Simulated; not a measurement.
Reaction (cleavage of the Ge–In bond): `[CH3][GeH]([F])[InH2]` + `CCO` → `CC[O][GeH]([CH3])[F]` + `[InH3]`

Calculated with an electronic-structure code (gas phase, PBE0-D4/def2-TZVP geometries, no zero-point term in ΔE). CCSD(T)/CBS adds triple-zeta CCSD(T) − MP2 to the extrapolated MP2 energy (def2 sets, frozen cores). Functionals use def2-TZVPP. B3LYP here is the variant with VWN-RPA as its local correlation; programs differ in this. Elements past krypton have def2 core potentials. For Ge, In outer-core shells are correlated without core-valence functions, which leaves a few kJ/mol of doubt a bond. Scalar relativity is left out up to krypton. One conformer a species, not always the lowest.

```tsv
level	ΔE (kJ/mol)	difference from CCSD(T)/CBS
PBE-D4	5.0	11.7
r2SCAN-D4	-8.8	-2.1
PBE0-D4	1.1	7.8
B3LYP-D4	-5.0	1.7
ωB97X-V	-14.1	-7.4
ωB97M-V	-9.8	-3.1
B2PLYP	-8.9	-2.2
PBE	7.6	14.3
PBE0	3.3	10.0
HF/def2-TZVPP	-22.0	-15.3
MP2/def2-TZVPP	-14.9	-8.2
SCS-MP2/def2-TZVPP	-17.8	-11.1
CCSD(T)/def2-TZVPP	-15.2	-8.5
HF/def2-QZVPP	-22.5	-15.8
MP2/CBS(def2)	-6.4	0.3
CCSD/CBS(def2)	-6.2	0.5
CCSD(T)/CBS	-6.7	0
```

Largest T1 diagnostic among the species: 0.014.

The D4 term adds −3.8 kJ/mol with B3LYP and −2.2 kJ/mol with PBE0; it sums over pairs of atoms, weighted by their polarisabilities, and B3LYP, whose exchange is more repulsive, gets the larger term. In def2-TZVPP, CCSD(T) changes the Hartree–Fock value by +6.7 kJ/mol (the triples alone add −0.5 kJ/mol) and MP2 changes it by +7.1 kJ/mol. From PBE to PBE0 (25 % exact exchange), in def2-TZVPP and without D4, ΔE moves by −4.3 kJ/mol.

CCSD(T)/CBS has its own doubt, a few kJ/mol and more with outer-core shells, so smaller differences from it don't rank the levels.

Wall-clock times of runs on species here (4 to 15 atoms): PBE-D4/def2-TZVPP single point (4 runs), 1.2 to 2.9 s each on 2 to 4 threads, plus one NVIDIA H100 GPU for one of the runs; PBE0-D4/def2-TZVP vibrational analysis (3 runs), 30 s to 3.2 min each on 2 to 4 threads. They ran on AMD EPYC 7R13 or Arm Neoverse V1 (where recorded). Some hosts and some GPUs were shared with other jobs. The program was a development build.
